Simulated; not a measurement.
Values are calculated unless marked as measured or tabulated.
Species: Pa4+. Configuration: [Rn] 5f1.

Level of theory: Dirac Kohn-Sham, LDA (Slater exchange, Perdew-Wang correlation), spin-unpolarised, spherical densities, finite nucleus; open shells fill j = l - 1/2 first; Fermi nuclear charge, rms radius 5.6995 fm (a radial shooting solver on a logarithmic mesh with Libxc functionals).

Energy parts (hartree):
total: -27270.1881
kinetic: 33150.2233
electron-nucleus: -70046.2801
Hartree: 10079.6854
exchange-correlation: -453.8168

Orbitals (lengths in bohr, moments of r in powers of bohr; <r^-3> diverges for s and p1/2):
| orbital | occ. | eigenvalue (hartree) | <r^-3> | <r^2> | <1/r> |
|---|---|---|---|---|---|
| 1s1/2 | 2 | -4137.371 | - | 0.0002706 | 120.0 |
| 2s1/2 | 2 | -770.7598 | - | 0.003992 | 30.28 |
| 2p1/2 | 2 | -743.9443 | - | 0.002753 | 30.27 |
| 2p3/2 | 4 | -610.8696 | 33930 | 0.003919 | 22.50 |
| 3s1/2 | 2 | -194.8522 | - | 0.02582 | 11.03 |
| 3p1/2 | 2 | -182.4662 | - | 0.02319 | 10.95 |
| 3p3/2 | 4 | -151.9024 | 8372 | 0.02934 | 8.898 |
| 3d3/2 | 4 | -131.8489 | 1489 | 0.02204 | 8.804 |
| 3d5/2 | 6 | -125.6048 | 1153 | 0.02368 | 8.385 |
| 4s1/2 | 2 | -50.27460 | - | 0.1202 | 4.730 |
| 4p1/2 | 2 | -44.68242 | - | 0.1199 | 4.625 |
| 4p3/2 | 4 | -36.74909 | 2194 | 0.1479 | 3.914 |
| 4d3/2 | 4 | -27.71976 | 365.1 | 0.1478 | 3.735 |
| 4d5/2 | 6 | -26.25536 | 275.2 | 0.1567 | 3.587 |
| 4f5/2 | 6 | -14.38861 | 67.30 | 0.1518 | 3.316 |
| 4f7/2 | 8 | -14.01098 | 63.07 | 0.1563 | 3.260 |
| 5s1/2 | 2 | -12.16157 | - | 0.5205 | 2.093 |
| 5p1/2 | 2 | -9.99940 | - | 0.5670 | 1.983 |
| 5p3/2 | 4 | -8.13645 | 513.3 | 0.7001 | 1.721 |
| 5d3/2 | 4 | -4.95165 | 70.06 | 0.8951 | 1.499 |
| 5d5/2 | 6 | -4.67544 | 52.11 | 0.9524 | 1.444 |
| 5f5/2 | 1 | -1.41244 | 5.892 | 2.252 | 0.9495 |
| 5f7/2 | 0 | -1.38104 | 5.430 | 2.339 | 0.9304 |
| 6s1/2 | 2 | -2.98487 | - | 2.439 | 0.9002 |
| 6p1/2 | 2 | -2.33874 | - | 2.973 | 0.8081 |
| 6p3/2 | 4 | -1.99931 | 92.36 | 3.707 | 0.7088 |
| 6d3/2 | 0 | -1.20668 | 9.278 | 6.169 | 0.5418 |
| 6d5/2 | 0 | -1.17013 | 6.957 | 6.513 | 0.5259 |
| 7s1/2 | 0 | -1.09680 | - | 10.44 | 0.4216 |

The highest occupied level is 5f5/2 at -38.434 eV. Summed over all electrons, <r^2> = 47.41 bohr^2, which gives a Langevin (diamagnetic) susceptibility term of -37.6 x 10^-6 cm^3/mol.

The calculation behind this took 0.2 s on one thread (processor not recorded).
